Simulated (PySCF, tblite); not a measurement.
Isomers of C5H13FSi2. Calculated harmonic vibrations of the isolated species, GFN2-xTB (tblite), most abundant isotopes, no scaling. The method is semi-empirical: single wavenumbers can be off by several per cent or more. Modes of hydrogen on silicon can be 10 to 20 % off. One conformer each.

Electronic energies: PBE0/pcSseg-1 single points on the GFN2-xTB geometries (PySCF, gas phase).

| SMILES | electronic energy, lowest = 0 (kJ/mol) |
| --- | --- |
| C=C(F)C[SiH2]CC[SiH3] | 21.2 |
| C/C(C[SiH3])=C(/[SiH3])CF | 66.1 |
| C[C@@H]1C[Si@@H](C[SiH3])[C@H]1F | 0.0 |

How do GFN2-xTB zero-point energies change the relative energies?

```csv
SMILES,ZPE (kJ/mol),of it from modes above 1550 cm⁻¹,electronic (kJ/mol),"with ZPE, lowest = 0 (kJ/mol)",lowest mode (cm⁻¹),rings
C[C@@H]1C[Si@@H](C[SiH3])[C@H]1F,421.7,215.1,0.0,0.0,32,1
C=C(F)C[SiH2]CC[SiH3],410.4,222.3,21.2,10.0,22,0
C/C(C[SiH3])=C(/[SiH3])CF,405.5,215.3,66.1,49.9,27,0
```

The zero-point energies span 16.2 kJ/mol, from `C/C(C[SiH3])=C(/[SiH3])CF` to `C[C@@H]1C[Si@@H](C[SiH3])[C@H]1F`. The order is unchanged.

And how do the electronic energies of GFN2-xTB itself compare?

`C[C@@H]1C[Si@@H](C[SiH3])[C@H]1F` 23.0; `C=C(F)C[SiH2]CC[SiH3]` 39.6; `C/C(C[SiH3])=C(/[SiH3])CF` 0.0 kJ/mol, lowest = 0. Against the energies above, taken from the same isomer `C[C@@H]1C[Si@@H](C[SiH3])[C@H]1F`, the largest difference is 89.1 kJ/mol.

Wall-clock times with 21 atoms in the input: PBE0/pcSseg-1 NMR shielding in PySCF (3 runs), 39 to 96 s each. They ran on one thread of Arm Neoverse N1 or Arm Neoverse V2. The times give a sense of scale. The hosts were shared with other jobs.
